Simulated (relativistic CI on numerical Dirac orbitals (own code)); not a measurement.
**Magnetism of Bk⁴⁺, 5f7, in a crystal field**

Calculated by Dirac-Coulomb-Breit CI, separate exchange-only KLI orbitals for each configuration, model QED (radiative potential, 1s self-energy scaled to tabulated hydrogen-like ionisation energies), one configuration in a parametric crystal field, unscaled Slater integrals (own radial code). With so little scaling, terms lie 10 to 35 % too far apart, which can change the order of excited levels.

Field parameters in Wybourne normalisation. The field is a parameter set, without covalency.

S is read from ⟨S²⟩ = S(S + 1).

Powder χT (cm³ K mol⁻¹) by Van Vleck's formula, with temperature-independent terms:

| Field | 2 K | 5 K | 10 K | 20 K | 50 K | 100 K | 200 K | 300 K |
| --- | --- | --- | --- | --- | --- | --- | --- | --- |
| D3d, B20 = 4120, B40 = -280, B43 = 2190, B60 = -100, B63 = -1950, B66 = -570 cm⁻¹ | 5.95 | 6.15 | 6.46 | 6.91 | 7.35 | 7.46 | 7.49 | 7.5 |
| D3d, B20 = -2930, B40 = -5960, B43 = 3530, B60 = -840, B63 = -1370, B66 = -1430 cm⁻¹ | 4.66 | 5.66 | 6.55 | 7.13 | 7.43 | 7.48 | 7.49 | 7.5 |

For D3d, B20 = -2930, B40 = -5960, B43 = 3530, B60 = -840, B63 = -1370, B66 = -1430 cm⁻¹: what effective moment follows at 300 K?

μ_eff = √(8χT) = 7.74 μB. The LS value g√(J(J + 1)) of the free ion's 8S°_7/2 level is 7.94 μB. The level holds only 84 % of that term, so intermediate coupling accounts for much of any difference.
